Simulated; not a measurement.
The numbers below are computed, except where a source is named.
Species: the lawrencium ion Lr16+. Configuration: [Hg] 5f6 6d1 (not the ground configuration). Level of theory: Dirac Kohn-Sham, PBE, spin-unpolarised, spherical densities, finite nucleus; open shells fill j = l - 1/2 first; Fermi nuclear charge, rms radius 5.95 fm (estimated from 0.836 A^(1/3) + 0.57 fm) (a radial shooting solver on a logarithmic mesh with Libxc functionals).

Normalised radial functions P(r) = r R(r) (large component), r in bohr:

```
   r/bohr * 5p1/2, o 5p3/2, + 6d5/2 (the largest magnitude, 1.61, reaches the edge; | marks zero, & curves that meet)
 0.000489                             &*
0.0006522                             &*
0.0008699                             &*
  0.00116                             &*
 0.001547                             &*
 0.002064                             & *
 0.002731                             & *
 0.003642                             +o *
 0.004858                             +o  *
 0.006479                             + o  *
 0.008642                             +  o  *
  0.01153                             +   o  *
  0.01537                             +     o *
   0.0205                             |+     o*
  0.02735                             | +    *o
  0.03648                             |  &   o
  0.04826                          *  |  o+
  0.06437                    *    o   |    +
  0.08585                 * o         |    +
   0.1145                   o    *    |  +
   0.1527                           + o       *
   0.2037                      +      |            o  *
   0.2717                       +     |       *     o
   0.3624                *          o | +
   0.4833  *     o                    |         +
   0.6446    o *                      |       +
   0.8597              o   *      +   |
    1.138             +          o *  |
    1.517            +               o*
    2.024                     +       &
    2.699                           + &
      3.6                             &
```

5p1/2: eigenvalue -735.19 eV, 3 radial nodes at r = 0.0428, 0.129, 0.307 bohr, <r> = 0.544 bohr, 90 % of the charge inside 0.770 bohr. 5p3/2: eigenvalue -612.77 eV, 3 radial nodes at r = 0.0543, 0.152, 0.353 bohr, <r> = 0.620 bohr, 90 % of the charge inside 0.876 bohr. 6d5/2 (empty): eigenvalue -229.51 eV, 3 radial nodes at r = 0.135, 0.344, 0.793 bohr, <r> = 1.35 bohr, 90 % of the charge inside 1.88 bohr.

Timing: the run behind this took 0.2 s of wall time on one thread (processor not recorded).
